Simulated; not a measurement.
Species: Og I. Configuration: [Rn] 5f14 6d10 7s2 7p6 (a chosen configuration; the ground configuration is not known). All-electron calculation, Dirac Kohn-Sham, PBE, spin-unpolarised, spherical densities, point nucleus. Program: a radial shooting solver on a logarithmic mesh with Libxc functionals.

Normalised radial functions P(r) = r R(r) (large component), r in bohr:

```
   r/bohr * 5f7/2, o 6d5/2 (the largest magnitude, 1.44, reaches the edge; | marks zero, & curves that meet)
 0.001307                             &
 0.001521                             &
 0.001785                             &
 0.002095                             &
 0.002458                             &
 0.002885                             &
 0.003386                             &
 0.003973                             &
 0.004662                             &
 0.005471                             &
 0.006421                             &
 0.007535                             &
 0.008842                             &
  0.01038                             &
  0.01218                             &
  0.01429                             *o
  0.01677                             *o
  0.01952                             *o
  0.02291                             * o
  0.02688                             * o
  0.03155                             |* o
  0.03702                             |* o
  0.04345                             | * o
  0.05099                             |  * o
  0.05983                             |   *o
  0.07021                             |    o*
   0.0824                             |   o   *
  0.09669                             |  o      *
   0.1135                             o            *
   0.1332                          o  |              *
   0.1563                       o     |               *
   0.1834                      o      |              *
   0.2152                       o     |          *
   0.2505                         o   |    *
    0.294                          *  |o
    0.345                 *           |     o
   0.4049         *                   |         o
   0.4751    *                        |         o
   0.5575  *                          |     o
   0.6543    *                        o
   0.7678        *            o       |
    0.901              &              |
    1.057           o       *         |
    1.241          o            *     |
    1.456            o             *  |
    1.709                o           *|
    2.005                    o        *
    2.353                       o     *
    2.762                          o  *
    3.215                           o *
    3.773                            o*
    4.427                             &
    5.195                             &
    6.097                             &
    7.155                             &
    8.396                             &
    9.853                             &
```

5f7/2: eigenvalue -146.79 eV, 1 radial node at r = 0.279 bohr, <r> = 0.621 bohr, 90 % of the charge inside 0.923 bohr. 6d5/2: eigenvalue -32.034 eV, 3 radial nodes at r = 0.113, 0.284, 0.649 bohr, <r> = 1.35 bohr, 90 % of the charge inside 1.96 bohr.

Timing: the calculation behind this took 0.34 s of wall time on one thread (processor not recorded).
